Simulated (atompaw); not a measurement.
# PBE PAW (atompaw) dataset for antimony, scalar-relativistic all-electron reference.

```json
{"Element": "Sb (Z = 51)", "Generator": "atompaw 4.2.0.5", "Type": "PAW", "Functional": "PBE", "Relativity": "scalar-relativistic", "Frozen core": "[Kr]", "Valence charge": "15", "Reference configuration": "4d10 5s2 5p3", "Partial waves": "5s (bound): rc 2.40 bohr; 5s channel at 1.7 Ry: rc 2.40 bohr; 5p (bound): rc 2.40 bohr; 5p channel at 3.05 Ry: rc 2.40 bohr; 4d (bound): rc 2.40 bohr; 4d channel at 0.95 Ry: rc 2.40 bohr", "Local potential": "troulliermartins scheme with l = 3 at 0.5 Ry, radius 2.30 bohr", "Core correction": "smooth core density matched at 1.75 bohr", "Augmentation charge": "besselshape compensation charge, radius 1.85 bohr; PAW radius 2.40 bohr; waves and projectors: custom rrkj gramschmidtortho"}
```

**Question.** Estimate the cutoffs (Ry, on a coarse ladder) from which the occupation-weighted sum of valence levels, in a spherical-Bessel basis at the reference potential, stays within 10 and 1 mRy of its value at 400 Ry.

**Answer.** 18 Ry and 30 Ry.

**Question.** Does the potential have ghost states?

**Answer.** Ghost state, extra bound levels that the all-electron valence spectrum of the same l lacks: s at -28.7 eV. A true bound ghost makes a file unfit for plane-wave use.

**Question.** Is the overlap operator S = 1 + Σ q|β⟩⟨β| positive definite (Bessel basis up to 400 Ry)?

**Answer.** Yes: its lowest eigenvalue is 0.41 (s channel).

**Question.** Which valence shell sets the plane-wave cutoff?

**Answer.** 4d: its level needs 18 Ry to come within 1 mRy, against 8 Ry for 5p.

Run time: the atompaw run behind this needed 6.5 s of wall time on one thread (processor not recorded).
